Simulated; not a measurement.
Reactions of C2H7BClN (`CB(N)CCl`).

Computed with an electronic-structure code on PBE0-D4/def2-TZVP structures; ΔE is electronic, products minus reactants. CCSD(T)/CBS is the MP2 limit (def2-TZVPP, def2-QZVPP) plus CCSD(T) − MP2 in def2-TZVPP, frozen cores. This one scheme is used for every species. DFT in def2-TZVPP. Each species was taken in one conformer, which may not be the lowest.

```
                                                 reaction  ωB97X-V (kcal/mol)
                      `CB(N)CCl` + NH₃ → `CB(N)N` + `CCl`               -20.1
                     `CB(N)CCl` + HCl → `CB(N)Cl` + `CCl`               -22.3
`CB(N)CCl` + `O[SiH2][SiH3]` → `O[SiH2][SiH2]CCl` + `CBN`                 3.2
              `CB(N)CCl` + `OBCl` → `CB(N)B(O)Cl` + `CCl`                 4.5
                  `CB(N)CCl` + `CCC` → `CC(C)CCl` + `CBN`                 6.0
                  `CB(N)CCl` + `C#C` → `C#CB(C)CCl` + NH₃                19.2
                   `CB(N)CCl` + CH₃SH → `CSB(C)N` + `CCl`               -14.9
```

(1) Give the CCSD(T)/CBS values in the same order. (Estimate.)

Largest T1 diagnostic: 0.013, for `C#C`.

Answers

(1) The program gave: -19.3, -21.5, 3.0, 4.8, 5.9, 18.6, -15.0 kcal/mol.

Wall times of runs on species here (2 to 14 atoms): PBE0-D4/def2-TZVPP single point (17 runs), 0.2 to 4.6 s each; PBE0-D4/def2-TZVP vibrational analysis (14 runs), 1.5 s to 5 min each. They ran on 2 to 4 threads of various AMD EPYC, Arm Neoverse and Intel Xeon processors (where recorded). Some hosts were shared, so the times are rough. The program was a development build.
